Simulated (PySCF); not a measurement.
# Input and output of a scripted DFT run

The script drives PySCF SCF with an in-house response code with single-precision fitted integrals, so total energies wander by about 1e-6 Eh between cycles (the fitting error itself is about 1e-3 Eh and cancels in differences); atoms count from 0. Pop asks for populations, which are stored and not printed.

Job and coordinates (Å):

```
{"job": {"kind": "nmr", "xc": "KT3", "basis": "pcSseg-1", "pop": false}, "charge": 0, "multiplicity": 1}
C     -1.263472     0.726084    -0.242762
C     -2.525635     1.450628     0.240129
C     -3.793795     0.730618    -0.241998
C     -3.793537    -0.729395     0.240707
C     -2.525676    -1.450113    -0.240948
C     -1.263607    -0.724858     0.241463
C      2.517744     2.906493    -0.237339
C      1.255893     3.614046     0.246706
C      0.000225     2.899049    -0.239732
C      0.000235     1.447220     0.240404
C      1.263851     0.725865    -0.242432
C      2.526100     1.450218     0.240590
C      3.794216     0.729669    -0.240958
C      1.263455    -0.724870     0.242554
C      2.525293    -1.450638    -0.239745
C      3.793646    -0.730412     0.241367
C     -5.031406    -1.492681    -0.241841
C     -5.019534    -2.937195     0.243549
C     -3.764505    -3.644097    -0.245684
C     -2.517979    -2.906229     0.238335
C      0.000093    -1.446264    -0.240394
C     -0.000148    -2.897692     0.240732
C      1.254841    -3.613714    -0.245977
C      2.516988    -2.906957     0.238584
C      5.031848    -1.493568    -0.240823
C      3.764008    -3.644367    -0.244989
C      5.018812    -2.937898     0.245092
C     -1.255295     3.613701     0.247403
C     -2.517251     2.907068    -0.237533
C      5.019528     2.937187    -0.242352
C      3.764331     3.643805     0.246742
C      5.032126     1.492488     0.242828
C     -1.255700    -3.613115    -0.245120
C     -3.763766     3.644528     0.247085
C     -5.019164     2.938536    -0.242397
C     -5.031777     1.493445     0.241244
H     -1.263581     0.725896    -1.339607
H     -2.525892     1.446784     1.336777
H     -3.796089     0.730335    -1.338939
H     -3.795075    -0.728191     1.337565
H     -2.525625    -1.447466    -1.337658
H     -1.264348    -0.722932     1.338263
H      2.518470     2.907935    -1.333894
H      1.255103     3.645801     1.339194
H      1.254338     4.646067    -0.113028
H      0.000200     2.901275    -1.336135
H      0.000004     1.443885     1.337073
H      1.263672     0.725199    -1.339323
H      2.525394     1.446181     1.337227
H      3.796931     0.729539    -1.337820
H      1.263274    -0.722310     1.339422
H      2.523926    -1.447774    -1.336322
H      3.795424    -0.730236     1.338269
H     -5.057975    -1.476059    -1.334182
H     -5.938929    -1.012272     0.123763
H     -5.043360    -2.951815     1.335952
H     -5.910712    -3.455726    -0.117626
H     -3.767467    -3.675646    -1.337975
H     -3.744446    -4.674595     0.116384
H     -2.519732    -2.906786     1.334943
H      0.000522    -1.443642    -1.337026
H      0.000435    -2.899187     1.337154
H      1.253718    -3.645096    -1.338435
H      1.251869    -4.645810     0.113431
H      2.516832    -2.908561     1.335186
H      5.060356    -1.476708    -1.333161
H      5.938947    -1.012700     0.125434
H      3.767210    -3.674878    -1.337399
H      3.744029    -4.675267     0.116061
H      5.042266    -2.951872     1.337433
H      5.909433    -3.457247    -0.115588
H     -1.255041     3.643339     1.339891
H     -1.252889     4.646246    -0.110454
H     -2.518136     2.908763    -1.334187
H      5.043764     2.951481    -1.334674
H      5.909707     3.457184     0.118847
H      3.767136     3.674497     1.339117
H      3.744361     4.674522    -0.114869
H      5.059017     1.475035     1.335245
H      5.939955     1.012548    -0.122891
H     -1.255220    -3.644847    -1.337510
H     -1.252485    -4.645033     0.114416
H     -3.766135     3.675002     1.339458
H     -3.743042     4.675403    -0.114023
H     -5.043424     2.954115    -1.334711
H     -5.909569     3.457704     0.119455
H     -5.059658     1.475112     1.333500
H     -5.938802     1.013681    -0.126320
```

Command:

```bash
OMP_NUM_THREADS=4 python large_run.py task.json out
```

Task: What does the program print?

Result: 
```
start: PBE on a coarse grid of 64701 points
cycle   1  E = -1400.3549460256  dE =  4.398e+00  |g| = 1.297e+00  |ddm| = 9.240e+00
cycle   2  E = -1399.6659350097  dE =  6.890e-01  |g| = 2.052e+00  |ddm| = 4.218e+00
cycle   3  E = -1400.8398071213  dE = -1.174e+00  |g| = 1.928e-01  |ddm| = 3.078e+00
cycle   4  E = -1400.8479418964  dE = -8.135e-03  |g| = 8.003e-02  |ddm| = 4.830e-01
cycle   5  E = -1400.8493906795  dE = -1.449e-03  |g| = 2.514e-02  |ddm| = 1.229e-01
cycle   6  E = -1400.8495357628  dE = -1.451e-04  |g| = 6.530e-03  |ddm| = 3.396e-02
final grid: 569774 points
cycle   7  E = -1426.2965602051  dE = -8.981e-02  |g| = 3.736e-02  |ddm| = 9.170e-01
cycle   8  E = -1426.2968276249  dE = -2.674e-04  |g| = 2.831e-02  |ddm| = 1.233e-01
cycle   9  E = -1426.2969678551  dE = -1.402e-04  |g| = 1.469e-02  |ddm| = 4.838e-02
cycle  10  E = -1426.2970219476  dE = -5.409e-05  |g| = 1.886e-03  |ddm| = 2.039e-02
cycle  11  E = -1426.2970227146  dE = -7.670e-07  |g| = 1.121e-03  |ddm| = 4.015e-03
cycle  12  E = -1426.2970228691  dE = -1.546e-07  |g| = 1.921e-04  |ddm| = 2.170e-03
cycle  13  E = -1426.2970217216  dE =  1.147e-06  |g| = 6.385e-05  |ddm| = 4.619e-04
converged SCF energy = -1426.2970217216

GIAO shielding tensors (ppm)
atom      isotropic    diamagn.    paramagn.     s11        s22        s33       span
  0 C      133.719     248.503    -114.784    127.596    128.162    145.400     17.804
  1 C      130.938     250.245    -119.306    123.837    125.091    143.886     20.049
  2 C      135.228     249.291    -114.063    124.962    135.316    145.406     20.444
  3 C      135.200     249.294    -114.094    124.924    135.269    145.405     20.481
  4 C      130.947     250.217    -119.270    123.871    125.105    143.865     19.993
  5 C      133.718     248.521    -114.803    127.581    128.167    145.405     17.823
  6 C      139.033     248.686    -109.652    132.523    136.089    148.488     15.965
  7 C      139.038     253.436    -114.398    123.537    130.794    162.783     39.246
  8 C      139.977     249.281    -109.304    135.167    136.193    148.571     13.404
  9 C      131.322     249.429    -118.108    123.994    127.082    142.889     18.895
 10 C      133.715     248.526    -114.811    127.606    128.116    145.424     17.818
 11 C      130.958     250.279    -119.321    123.895    125.092    143.887     19.992
 12 C      135.236     249.251    -114.016    124.997    135.320    145.389     20.392
 13 C      133.701     248.532    -114.831    127.569    128.128    145.407     17.839
 14 C      130.956     250.251    -119.295    123.903    125.128    143.837     19.934
 15 C      135.222     249.270    -114.048    124.965    135.323    145.377     20.412
 16 C      149.903     250.336    -100.434    138.788    153.812    157.108     18.320
 17 C      152.581     252.151     -99.570    149.620    151.495    156.629      7.009
 18 C      145.483     249.128    -103.644    138.482    138.724    159.245     20.763
 19 C      139.011     248.710    -109.699    132.529    136.046    148.458     15.928
 20 C      131.380     249.401    -118.021    124.053    127.129    142.957     18.903
 21 C      139.968     249.281    -109.313    135.176    136.176    148.551     13.375
 22 C      139.026     253.453    -114.427    123.555    130.760    162.762     39.207
 23 C      139.008     248.703    -109.695    132.481    136.085    148.458     15.977
 24 C      149.913     250.317    -100.404    138.788    153.843    157.108     18.320
 25 C      145.473     249.141    -103.668    138.474    138.712    159.235     20.761
 26 C      152.620     252.119     -99.500    149.701    151.514    156.644      6.943
 27 C      139.038     253.436    -114.397    123.555    130.787    162.772     39.218
 28 C      139.012     248.705    -109.692    132.493    136.060    148.483     15.990
 29 C      152.594     252.130     -99.537    149.653    151.486    156.642      6.989
 30 C      145.459     249.157    -103.698    138.456    138.698    159.224     20.768
 31 C      149.893     250.323    -100.431    138.770    153.791    157.116     18.346
 32 C      139.064     253.426    -114.362    123.542    130.828    162.821     39.279
 33 C      145.473     249.171    -103.698    138.460    138.698    159.260     20.799
 34 C      152.615     252.140     -99.526    149.668    151.512    156.664      6.996
 35 C      149.921     250.335    -100.414    138.802    153.838    157.122     18.320
 36 H       31.222      41.476     -10.254     30.100     31.189     32.377      2.278
 37 H       31.362      40.942      -9.581     29.965     31.481     32.638      2.673
 38 H       31.103      39.302      -8.199     29.344     31.576     32.388      3.044
 39 H       31.105      39.302      -8.197     29.344     31.586     32.384      3.040
 40 H       31.359      40.936      -9.577     29.969     31.471     32.639      2.670
 41 H       31.223      41.477     -10.254     30.091     31.199     32.380      2.289
 42 H       30.796      38.059      -7.263     27.847     31.327     33.216      5.369
 43 H       31.035      37.013      -5.977     26.946     31.967     34.193      7.247
 44 H       30.329      34.145      -3.817     24.611     31.112     35.262     10.651
 45 H       30.726      39.126      -8.400     27.539     32.116     32.524      4.985
 46 H       31.370      41.472     -10.102     29.689     31.515     32.908      3.219
 47 H       31.223      41.479     -10.256     30.101     31.189     32.379      2.278
 48 H       31.362      40.943      -9.581     29.968     31.479     32.638      2.670
 49 H       31.103      39.294      -8.191     29.341     31.579     32.389      3.048
 50 H       31.223      41.476     -10.254     30.096     31.200     32.373      2.277
 51 H       31.361      40.937      -9.576     29.967     31.476     32.639      2.672
 52 H       31.102      39.297      -8.194     29.342     31.581     32.385      3.043
 53 H       31.048      33.601      -2.553     27.114     30.423     35.607      8.493
 54 H       29.637      31.183      -1.546     22.260     31.714     34.936     12.675
 55 H       30.388      30.817      -0.429     26.937     28.161     36.066      9.129
 56 H       29.895      23.671       6.224     24.110     27.741     37.833     13.723
 57 H       30.801      32.369      -1.568     27.016     30.012     35.375      8.359
 58 H       30.148      28.448       1.700     24.629     29.532     36.284     11.655
 59 H       30.795      38.062      -7.266     27.847     31.328     33.211      5.365
 60 H       31.370      41.471     -10.101     29.693     31.510     32.906      3.213
 61 H       30.728      39.126      -8.398     27.543     32.116     32.525      4.983
 62 H       31.036      37.020      -5.984     26.952     31.963     34.192      7.240
 63 H       30.330      34.150      -3.820     24.613     31.116     35.262     10.649
 64 H       30.794      38.059      -7.264     27.840     31.331     33.211      5.371
 65 H       31.047      33.592      -2.544     27.113     30.418     35.611      8.498
 66 H       29.636      31.180      -1.543     22.265     31.708     34.936     12.671
 67 H       30.799      32.370      -1.571     27.015     30.012     35.371      8.356
 68 H       30.146      28.452       1.694     24.625     29.533     36.281     11.656
 69 H       30.392      30.814      -0.422     26.940     28.165     36.071      9.131
 70 H       29.900      23.665       6.234     24.112     27.747     37.840     13.728
 71 H       31.037      37.019      -5.982     26.953     31.967     34.189      7.236
 72 H       30.332      34.149      -3.818     24.610     31.120     35.264     10.654
 73 H       30.795      38.060      -7.265     27.845     31.326     33.214      5.370
 74 H       30.391      30.817      -0.427     26.937     28.165     36.070      9.133
 75 H       29.897      23.668       6.229     24.110     27.746     37.836     13.726
 76 H       30.800      32.373      -1.574     27.013     30.017     35.369      8.356
 77 H       30.147      28.457       1.690     24.626     29.535     36.280     11.654
 78 H       31.046      33.592      -2.546     27.115     30.417     35.607      8.492
 79 H       29.634      31.174      -1.540     22.263     31.704     34.936     12.673
 80 H       31.037      37.020      -5.983     26.945     31.975     34.192      7.246
 81 H       30.333      34.150      -3.817     24.611     31.123     35.265     10.654
 82 H       30.801      32.379      -1.578     27.014     30.019     35.369      8.355
 83 H       30.148      28.460       1.688     24.628     29.535     36.281     11.653
 84 H       30.390      30.817      -0.427     26.933     28.164     36.072      9.139
 85 H       29.897      23.671       6.226     24.111     27.744     37.836     13.725
 86 H       31.049      33.599      -2.550     27.107     30.429     35.610      8.502
 87 H       29.638      31.179      -1.541     22.265     31.710     34.939     12.674
```

Task: Roughly how long does this take on 4 threads of Intel Xeon 6975P-C (shared host), and how large is the basis?

Result: About 59 s of wall time, peak memory 2.6 GiB; 872 basis functions and 2336 fitting functions.
